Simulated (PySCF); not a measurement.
F₄V, charge +1, triplet, at a GFN2-xTB geometry of the parent state (such geometries of metal compounds can be far from the true shape) (the multiplicity is a formal guess); PySCF with SVWN5/def2-SVP.

Here is a job for PySCF.
```python
from pyscf import gto, scf, dft

mol = gto.Mole()
mol.atom = '''
    V    -0.00000000    0.00000000    0.00000000
    F     0.75441976    0.94774271   -1.10596620
    F     0.39850250   -1.08701205    1.16194974
    F    -0.66330498   -1.06340261   -1.05817203
    F    -0.48961727    1.20267195    1.00218849
'''
mol.basis = 'def2-svp'
mol.charge = 1
mol.spin = 2
mol.verbose = 5
mol.build()

mf = dft.ROKS(mol)
mf.xc = 'lda,vwn'
mf.kernel()
```

Output, abridged:

```
PySCF version 2.14.0

[INPUT] verbose = 5
[INPUT] max_memory = 4000
[INPUT] num. atoms = 5
[INPUT] num. electrons = 58
[INPUT] charge = 1
[INPUT] spin (= nelec alpha-beta = 2S) = 2
[INPUT] symmetry False subgroup None
[INPUT] Mole.unit = angstrom
[INPUT] Symbol           X                Y                Z      unit          X                Y                Z       unit  Magmom
[...]
[INPUT] ---------------- BASIS SET ----------------
[INPUT] l, kappa, [nprim/nctr], expnt,             c_1 c_2 ...
[INPUT] V
[...]
                                7081.4110871      0.011106435251
                                1611.1621223      0.055005423585
                                454.72940551      0.19060252591
                                147.71321208      0.38435022957
                                50.69953895       0.29095546792
[...]
                                11.294293099      0.64539490399
                                4.5853360105      0.47117880777
[...]
                                1.2539836689      0.72594852764
                                0.53271935387     0.45560582748
[...]
                                136.52341127      0.071531241137
                                42.98395882       0.27197688414
                                15.282798763      0.52618988893
                                5.6202495154      0.34452533498
[...]
                                1.0618550073      0.5798399612
                                0.40235518645     0.23911643083
[...]
                                7.4540604253      0.13995311726
                                2.4633917847      0.35751066639
                                0.82480925277     0.48488354148
[...]
[INPUT] F
[...]
                                435.4193912       -0.039904258866
                                98.843328866      -0.17912768038
                                27.485198001      -0.46758090825
                                8.5405498171      -0.4465313102
[...]
                                4.9872339257      -0.23754317067
                                1.3491613954      -0.51287353587
[...]
nuclear repulsion = 364.735358220646
number of shells = 35
number of NR pGTOs = 169
number of NR cGTOs = 87
basis = def2-svp
ecp = {}

******** <class 'pyscf.dft.roks.ROKS'> ********
method = ROKS
initial guess = minao
damping factor = 0
level_shift factor = 0
DIIS = <class 'pyscf.scf.diis.CDIIS'>
diis_start_cycle = 1
diis_space = 8
diis_damp = 0
SCF conv_tol = 1e-09
SCF conv_tol_grad = None
SCF max_cycles = 50
direct_scf = True
direct_scf_tol = 1e-13
num. doubly occ = 28  num. singly occ = 2
XC library pyscf.dft.libxc version 7.1.2
    S. Lehtola, C. Steigemann, M. J. T. Oliveira, and M. A. L. Marques,  SoftwareX 7, 1–5 (2018)
XC functionals = lda,vwn
    P. A. M. Dirac,  Math. Proc. Cambridge Philos. Soc. 26, 376 (1930)
    F. Bloch,  Z. Phys. 57, 545 (1929)
    S. H. Vosko, L. Wilk, and M. Nusair,  Can. J. Phys. 58, 1200 (1980)
radial grids:
    Treutler-Ahlrichs [JCP 102, 346 (1995); DOI:10.1063/1.469408] (M4) radial grids

becke partition: Becke, JCP 88, 2547 (1988); DOI:10.1063/1.454033
pruning grids: <function nwchem_prune>
grids dens level: 3
symmetrized grids: False
atomic radii adjust function: <function treutler_atomic_radii_adjust>
small_rho_cutoff = 0
Set gradient conv threshold to 3.16228e-05
atom V rad-grids = 90, ang-grids = [ 50  50  50  50  50  50  50  50  50  50  50  50  50  50  50  50  50  50
  50  50  50  50  50  50  50  50  50  50  86  86  86  86  86  86  86  86
  86  86  86  86  86  86  86 350 350 350 350 350 350 350 350 350 350 434
 434 434 434 434 434 434 434 434 434 434 434 434 434 434 434 434 434 434
 434 434 350 350 350 350 350 350 350 350 350 350 350 350 350 350 350 350]
atom F rad-grids = 75, ang-grids = [ 50  50  50  50  50  50  50  50  50  50  50  50  50  50  50  50  50  50
  50  50  50  50  86  86  86  86  86  86  86  86  86 266 266 266 266 266
 266 302 302 302 302 302 302 302 302 302 302 302 302 302 302 302 302 302
 302 302 266 266 266 266 266 266 266 266 266 266 266 266 266 266 266 266
 266 266 266]
tot_boxes 1859, boxes in each direction [ 9 11 11]
Padding 0 grids
tot grids = 77952
nelec by numeric integration = [29.46092407 29.46092407]
E1 = -2570.2744636370708  E2 = 866.8920585481358  Ecoul = 948.8223101284934  Exc = -81.93025158035769
init E= -1338.64704686829
cond(S) = 123.68122101424021
[...]
                  Roothaan           | alpha              | beta
  Highest 2-occ = -0.532851647746579 | -0.532851647746582 | -0.532851647746582
  Lowest 0-occ =  -0.274668966566435 | -0.274668966566437 | -0.274668966566437
  1-occ =         -0.522725688386539 | -0.522725688386539 | -0.522725688386539
  1-occ =         -0.292430115605685 | -0.292430115605681 | -0.292430115605681
  Roothaan mo_energy =
[-1.95399367e+02 -2.43146317e+01 -2.43146297e+01 -2.43145993e+01
 -2.43144690e+01 -2.20100853e+01 -1.86399254e+01 -1.86399253e+01
 -1.86395149e+01 -2.68588229e+00 -1.79322316e+00 -1.79322303e+00
 -1.76360244e+00 -1.22273540e+00 -1.21522958e+00 -1.19001095e+00
 -1.19000987e+00 -6.23581773e-01 -6.11497735e-01 -5.94750545e-01
 -5.89697130e-01 -5.89696142e-01 -5.54502177e-01 -5.54500472e-01
 -5.53650953e-01 -5.52314806e-01 -5.32855159e-01 -5.32851648e-01
 -5.22725688e-01 -2.92430116e-01 -2.74668967e-01 -2.57013297e-01
 -2.57012831e-01 -1.67594280e-01 -7.53057562e-02  2.09155457e-02
  7.56196671e-02  1.04453836e-01  1.04454345e-01  5.59283295e-01
  5.59284181e-01  5.65122437e-01  5.93151788e-01  6.25762897e-01
  9.05484687e-01  9.09111604e-01  9.09114637e-01  9.95442769e-01
  9.95447563e-01  1.02397206e+00  1.06283619e+00  1.07027747e+00
  1.08595908e+00  1.13426343e+00  1.13426990e+00  1.14126691e+00
  1.35030996e+00  1.40252035e+00  1.43572005e+00  1.43572173e+00
  1.84489909e+00  1.86144210e+00  1.86144285e+00  1.87661945e+00
  1.87661963e+00  1.96307318e+00  2.07611841e+00  2.77698000e+00
  2.77698396e+00  2.77845536e+00  2.78075574e+00  2.78242907e+00
[...]
  1-occ =         -0.677967606423961 | -0.752881523737383 | -0.715793895424023
  1-occ =         -0.461942473851337 | -0.492871437679901 | -0.442657913199521
  Roothaan mo_energy =
[-1.95522391e+02 -2.44420449e+01 -2.44416857e+01 -2.44409282e+01
 -2.44395973e+01 -2.21635647e+01 -1.87941390e+01 -1.87932738e+01
 -1.87820826e+01 -2.86626930e+00 -1.97919294e+00 -1.97771361e+00
 -1.93265478e+00 -1.37242665e+00 -1.36453725e+00 -1.34065854e+00
 -1.33980422e+00 -7.76880230e-01 -7.76453019e-01 -7.44591223e-01
 -7.44072196e-01 -7.42109527e-01 -7.06578329e-01 -7.06405253e-01
 -7.01534905e-01 -6.99229892e-01 -6.79653541e-01 -6.79129156e-01
 -6.77967606e-01 -4.61942474e-01 -4.57569041e-01 -4.30553542e-01
 -4.29814993e-01 -3.40939688e-01 -2.10060205e-01 -1.38168263e-01
 -5.50265846e-02 -5.48388782e-02 -4.63680308e-02  3.86259873e-01
  3.86701272e-01  3.94926292e-01  4.15237920e-01  4.56831233e-01
  7.53313634e-01  7.53702998e-01  7.59454035e-01  8.37918055e-01
  8.38510626e-01  8.66529303e-01  9.01175909e-01  9.06913419e-01
  9.29566672e-01  9.74626791e-01  9.74783188e-01  9.87014937e-01
  1.19093521e+00  1.25122013e+00  1.28255533e+00  1.28304598e+00
  1.65903537e+00  1.67932562e+00  1.67985358e+00  1.69969713e+00
  1.70007615e+00  1.78751472e+00  1.90097571e+00  2.62050446e+00
  2.62078551e+00  2.62197233e+00  2.62451294e+00  2.62544716e+00
  2.63022237e+00  2.63076947e+00  2.63323936e+00  2.67244655e+00
  2.67271620e+00  2.76979373e+00  2.77670992e+00  2.78896759e+00
  2.98527029e+00  2.98546655e+00  2.98616647e+00  2.99527999e+00
  3.02266668e+00  3.02290415e+00  3.11914059e+00]
nelec by numeric integration = [30.00000993 28.00000825]
E1 = -2560.5878177458085  E2 = 857.8948782570744  Ecoul = 939.9345983930527  Exc = -82.0397201359783
cycle= 48 E= -1337.95758126809  delta_E= -0.000726  |g|= 0.292  |ddm|= 0.172
[...]
                  Roothaan           | alpha              | beta
  Highest 2-occ =  -0.67877589593011 | -0.650280550882698 | -0.637213381385682
  Lowest 0-occ =  -0.457196662064266 | -0.471876566287403 | -0.451377149515781
  1-occ =           -0.6772514931399 |   -0.7367484617301 | -0.703435419924367
  1-occ =         -0.462126474210724 | -0.492964481633929 | -0.442287787516775
  Roothaan mo_energy =
[-1.95522363e+02 -2.44427990e+01 -2.44421781e+01 -2.44401989e+01
 -2.44381013e+01 -2.21634827e+01 -1.87942382e+01 -1.87929977e+01
 -1.87820295e+01 -2.86623472e+00 -1.97953114e+00 -1.97728361e+00
 -1.93265732e+00 -1.37238857e+00 -1.36426212e+00 -1.34118615e+00
 -1.33895756e+00 -7.76664429e-01 -7.76224782e-01 -7.44696791e-01
 -7.43573129e-01 -7.42381628e-01 -7.06418495e-01 -7.05782553e-01
 -7.01950383e-01 -6.98965155e-01 -6.80259387e-01 -6.78775896e-01
 -6.77251493e-01 -4.62126474e-01 -4.57196662e-01 -4.30696751e-01
 -4.29551693e-01 -3.41009226e-01 -2.10024673e-01 -1.38247967e-01
 -5.49301119e-02 -5.45919591e-02 -4.63639138e-02  3.86091045e-01
  3.86817718e-01  3.94928247e-01  4.15651489e-01  4.56785502e-01
  7.53215198e-01  7.54190274e-01  7.59279351e-01  8.37509073e-01
  8.38752202e-01  8.66524167e-01  9.01664926e-01  9.07382479e-01
  9.29547151e-01  9.74735577e-01  9.75153302e-01  9.86861919e-01
  1.19104675e+00  1.25132897e+00  1.28236123e+00  1.28352111e+00
  1.65919644e+00  1.67916774e+00  1.68016452e+00  1.69944861e+00
  1.70017345e+00  1.78745848e+00  1.90096607e+00  2.62093823e+00
  2.62142574e+00  2.62239699e+00  2.62424264e+00  2.62625718e+00
  2.62995377e+00  2.63092583e+00  2.63353614e+00  2.67232246e+00
  2.67309379e+00  2.76943193e+00  2.77624613e+00  2.78955913e+00
  2.98494296e+00  2.98528675e+00  2.98640220e+00  2.99524534e+00
  3.02268049e+00  3.02314691e+00  3.11960627e+00]
nelec by numeric integration = [30.00000994 28.00000839]
E1 = -2560.632560891862  E2 = 857.9316195870873  Ecoul = 939.9688862380143  Exc = -82.03726665092704
cycle= 49 E= -1337.96558308413  delta_E= -0.008  |g|= 0.262  |ddm|= 0.407
[...]
                  Roothaan           | alpha              | beta
  Highest 2-occ = -0.678978424343984 |  -0.65471649041289 | -0.642131482480978
  Lowest 0-occ =  -0.457447795429849 | -0.470879202549523 | -0.448775671723089
  1-occ =         -0.676654101512018 | -0.740081547867105 | -0.704573597597604
  1-occ =         -0.462167023317093 | -0.490601375778261 | -0.441105267296437
  Roothaan mo_energy =
[-1.95522636e+02 -2.44422426e+01 -2.44416018e+01 -2.44410384e+01
 -2.44380999e+01 -2.21637566e+01 -1.87940016e+01 -1.87937288e+01
 -1.87823602e+01 -2.86640795e+00 -1.97887117e+00 -1.97814204e+00
 -1.93295024e+00 -1.37232780e+00 -1.36440078e+00 -1.34076387e+00
 -1.33935420e+00 -7.76539054e-01 -7.76490507e-01 -7.44573802e-01
 -7.43835473e-01 -7.42229310e-01 -7.06648451e-01 -7.05792047e-01
 -7.01608771e-01 -6.99105504e-01 -6.80624296e-01 -6.78978424e-01
 -6.76654102e-01 -4.62167023e-01 -4.57447795e-01 -4.30528873e-01
 -4.30019793e-01 -3.41005589e-01 -2.10061461e-01 -1.38252008e-01
 -5.49915727e-02 -5.46911693e-02 -4.63806267e-02  3.86151067e-01
  3.86662960e-01  3.94850394e-01  4.15468773e-01  4.56796522e-01
  7.53319297e-01  7.53967852e-01  7.59420721e-01  8.37666169e-01
  8.38735380e-01  8.66556087e-01  9.01501704e-01  9.07171699e-01
  9.29603070e-01  9.74590762e-01  9.75142800e-01  9.86998749e-01
  1.19101738e+00  1.25129537e+00  1.28252281e+00  1.28331545e+00
  1.65905327e+00  1.67935393e+00  1.67980512e+00  1.69944664e+00
  1.70013725e+00  1.78742445e+00  1.90083740e+00  2.62080775e+00
  2.62095777e+00  2.62237101e+00  2.62450424e+00  2.62577829e+00
  2.63014365e+00  2.63097724e+00  2.63356744e+00  2.67250257e+00
  2.67292823e+00  2.76965825e+00  2.77651356e+00  2.78932579e+00
  2.98511544e+00  2.98529163e+00  2.98640407e+00  2.99531778e+00
  3.02259293e+00  3.02318642e+00  3.11944008e+00]
nelec by numeric integration = [30.00000992 28.00000832]
E1 = -2560.620148545785  E2 = 857.9220487097131  Ecoul = 939.9576018625702  Exc = -82.03555315285712
cycle= 50 E= -1337.96274161543  delta_E= 0.00284  |g|= 0.28  |ddm|= 0.147
SCF not converged.
SCF energy = -1337.96274161543
```

Convergence was not reached.
